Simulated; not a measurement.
Results of a calculation; reference values are marked as such.
All-electron atom: Ra LXXIV in [Ne] 3s2 3p3.

Level of theory: non-relativistic Kohn-Sham, LDA (Slater exchange, Perdew-Wang correlation), spin-unpolarised, spherical densities, point nucleus; relativity is left out, which matters for an element this heavy (a radial shooting solver on a logarithmic mesh with Libxc functionals).

Energy parts (eV):
part                      energy
total                 -447249.59
kinetic                447205.33
electron-nucleus      -926202.65
Hartree                 36233.05
exchange-correlation    -4485.32

Orbitals (lengths in bohr, moments of r in powers of bohr):
| orbital | occ. | eigenvalue (eV) | <1/r> |
|---|---|---|---|
| 1s | 2 | -97909.18 | 87.42 |
| 2s | 2 | -21814.62 | 20.95 |
| 2p | 6 | -21361.66 | 20.94 |
| 3s | 2 | -9079.546 | 8.908 |
| 3p | 3 | -8906.737 | 8.869 |

The highest occupied level is 3p at -8906.7 eV. Virial ratio -V/T = 2.00010. For comparison, the ionisation energy in NIST's Atomic Spectra Database is 9200 eV (theoretical). In exact Kohn-Sham theory the highest level is minus the ionisation energy, but local and semilocal functionals leave it too shallow, through self-interaction and a potential that decays too fast; potentials with the right tail come closer. Summed over all electrons, <r^2> = 0.1862 bohr^2, which gives a Langevin (diamagnetic) susceptibility term of -0.147 x 10^-6 cm^3/mol. The density falls to 0.001 e/bohr^3 at r = 0.49 bohr. The electron density at the nucleus is 4.905e+05 e/bohr^3.

Beside tabulated values, note that spin-unpolarised runs miss the spin-polarisation part of the exchange energy of open shells.

Time and hardware: the calculation behind this took 0.04 s on one thread (processor not recorded).
